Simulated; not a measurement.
Consider the cleavage of the Si–Al bond: `[CH3][Al]([SiH3])[Cl]` + `[NH2][GeH3]` → `[SiH3][NH][GeH3]` + `[CH3][AlH][Cl]`.

Program: an electronic-structure code. Geometries: PBE0-D4/def2-TZVP. ΔE: electronic, gas phase. CBS: MP2 limit from def2 TZ/QZ plus the TZ coupled-cluster correction, frozen cores. Functionals use def2-TZVPP. B3LYP here is the variant with VWN-RPA as its local correlation; programs differ in this. For Ge outer-core shells are correlated without core-valence functions, which leaves a few kJ/mol of doubt a bond. Scalar relativity is left out up to krypton.

**Question.** Is it downhill or uphill in electronic energy at CCSD(T)/CBS, and by how much? (Estimate.)

**Answer.** The calculation gave: Downhill: ΔE = -11.3 kcal/mol.

**Question.** What do these levels give: B3LYP-D4, BHLYP-D4, PBE-QIDH, B3LYP, r2SCAN0, RPA@PBE/def2-TZVPP, CCSD/def2-SVP, HF/def2-TZVPP, MP2/def2-TZVPP, HF/CBS(def2), MP2/CBS(def2), CCSD/CBS(def2)? (Estimate.)

**Answer.** The program gave: B3LYP-D4 -11.0, BHLYP-D4 -13.0, PBE-QIDH -10.6, B3LYP -10.3, r2SCAN0 -10.3, RPA@PBE/def2-TZVPP -11.4, CCSD/def2-SVP -11.4, HF/def2-TZVPP -15.2, MP2/def2-TZVPP -13.4, HF/CBS(def2) -15.6, MP2/CBS(def2) -13.6, CCSD/CBS(def2) -11.9 kcal/mol.

Largest T1 diagnostic among the species: 0.011.

Leaving LDA and LC-ωPBE aside and taking each functional with its dispersion term where it has one, the values, not all of them listed here, spread over 7.1 kcal/mol, from BHLYP-D4 to PBE-D4. LDA lies −1.6 kcal/mol from PBE without D4. From PBE to PBE0 (25 % exact exchange), in def2-TZVPP and without D4, ΔE moves by −1.8 kcal/mol.

Wall-clock times of runs on species here (7 to 10 atoms): CCSD(T)/def2-SVP single point (4 runs), 1.1 to 5.5 s each; PBE-D4/def2-TZVPP single point (4 runs), 1.2 to 3.2 s each; PBE0-D4/def2-TZVPP single point (4 runs), 1.4 to 3.5 s each; B3LYP-D4/def2-TZVPP single point (4 runs), 1.9 to 5.5 s each; CCSD(T)/def2-TZVPP single point (4 runs), 16 to 81 s each; PBE0-D4/def2-TZVP vibrational analysis (4 runs), 38 s to 2.2 min each. They ran on 2 threads (processor not recorded). The program was a development build.
